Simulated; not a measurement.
All-electron atom: Rh38+ in [He] 2s2 2p2.75 3d0.25 (fractional occupations, a model configuration).

Calculated with a radial shooting solver on a logarithmic mesh with Libxc functionals: Dirac Kohn-Sham, PBE, spin-unpolarised, spherical densities, finite nucleus; open shells fill j = l - 1/2 first; Fermi nuclear charge, rms radius 4.4945 fm.

Energy parts (eV):
part                       energy
total                  -85870.076
kinetic                 90901.952
electron-nucleus      -181933.224
Hartree                  6656.275
exchange-correlation    -1495.080

Orbitals (lengths in bohr, moments of r in powers of bohr):
| orbital | occ. | eigenvalue (eV) | <1/r> |
|---|---|---|---|
| 1s1/2 | 2 | -25934.66 | 47.14 |
| 2s1/2 | 2 | -5845.168 | 11.33 |
| 2p1/2 | 2 | -5682.762 | 11.26 |
| 2p3/2 | 0.75 | -5520.416 | 10.65 |
| 3d3/2 | 0.25 | -2291.954 | 4.487 |
| 3d5/2 | 0 | -2280.025 | 4.440 |

The highest occupied level is 3d3/2 at -2292.0 eV. The electron density at the nucleus is 1.199e+05 e/bohr^3. Summed over all electrons, <r^2> = 0.1100 bohr^2, which gives a Langevin (diamagnetic) susceptibility term of -0.0871 x 10^-6 cm^3/mol. The density falls to 0.001 e/bohr^3 at r = 0.67 bohr.

The calculation behind this needed 0.04 s of wall time on one thread of Arm Neoverse V2. The host was shared with other jobs, which can slow a run.
